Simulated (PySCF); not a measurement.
# Excited states of At(7+) (astatine, charge +7)

Ground state [Xe] 4f14 5d10, ¹S. Computed with PySCF 2.14 in x2c-SVPall with two added diffuse shells each of s, p type (9s9p4d2f, 70 functions), with the spin-free X2C one-electron Hamiltonian (Gaussian nucleus). Vertical excitation energies in eV without spin-orbit coupling; excited terms of each kind are numbered among those the solver found. Frozen: [Xe] 4f14.

| term | leading excitation | EOM-EE-CCSD |
| --- | --- | --- |
| 1 3D | 5d → s | 31.893 |
| 1 1D | 5d → s | 33.001 |
| 1 3P° | 5d → p | 50.066 |
| 1 3F° | 5d → p | 50.787 |
| 1 1F° | 5d → p | 51.372 |
| 1 1D° | 5d → p | 52.106 |
| 1 3D° | 5d → p | 52.146 |
| 1 1P° | 5d → p | 52.346 |
| 1 3S | 5d → d | 73.870 |
| 1 3G | 5d → d | 74.662 |

The spin-orbit splitting of the hole, absent here, rivals or exceeds the spacing of these terms, so the LS terms are model states.

The solver can miss terms.

The PySCF run behind this took 21 s on one thread of Arm Neoverse V2. The host was shared with other jobs, which can slow a run.
